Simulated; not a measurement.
Zr2C2, relaxed as a quintet with UKS PBE0-D4/def2-TZVP, starting from the PBE0-D4/def2-TZVP geometry of the neutral singlet. Force threshold 0.02 eV/Å.

In the def2 sets Zr takes a core potential; there is no spin–orbit coupling. At PBE0-D4/def2-TZVP a singlet of charge 0 lies 0.34 eV below the quintet, each at its own geometry. The structure comes from a short search, and lower isomers may exist.

Start:

```xyz
4

Zr    0.309    0.530   -1.702
Zr    0.446    1.050    0.749
C    -0.328   -0.741   -0.168
C    -0.427   -0.838    1.121
```

Problem. Estimate the energy that the relaxation releases and the steps that it takes.

Solution. 39.5 kJ/mol, in 5 steps; 20 s on 4 threads of Arm Neoverse V1 on a shared host. No frequencies were taken in this run, so the end may be a saddle point.

Problem. Does the start keep its bonding and symmetry?

Solution. By distances, no bond broke or formed. The bond that changes most is Zr1–Zr2, from 2.51 to 2.77 Å (atoms count from 1). Point group Cs at the start, Cs at the end, both within 0.05 Å.

Problem. Predict the relaxed structure.

Solution. 
```xyz
4

Zr    0.288    0.472   -1.803
Zr    0.456    1.086    0.898
C    -0.326   -0.736   -0.185
C    -0.417   -0.822    1.090
```
Bond lengths (bridged metal pairs left out): 3 × C–Zr 2.11 to 2.26 Å; 1 × Zr–Zr 2.77 Å; 1 × C–C 1.28 Å.
